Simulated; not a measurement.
Removal energies from the livermorium ion Lv8+, [Rn] 5f14 6d8, by Delta-SCF beside the eigenvalue of the level emptied. Method: non-relativistic Kohn-Sham, PBE, spin-polarised, spherical densities, point nucleus; computed with a radial shooting solver on a logarithmic mesh with Libxc functionals. Open shells are filled with parallel spins first.

removed from              final configuration  Delta-SCF (eV)  -eigenvalue (eV)
6d                              [Rn] 5f14 6d7          132.60            124.35
6p                          [Hg] 5f14 6p5 6d8          185.87            176.69
6s            [Xe] 4f14 5d10 5f14 6s1 6p6 6d8          217.45            207.87
5f                              [Rn] 5f13 6d8          269.22            255.29

Timing: 5 timed runs behind this took 0.27 to 0.28 s of wall time each (median 0.27 s), on one thread (processor not recorded).
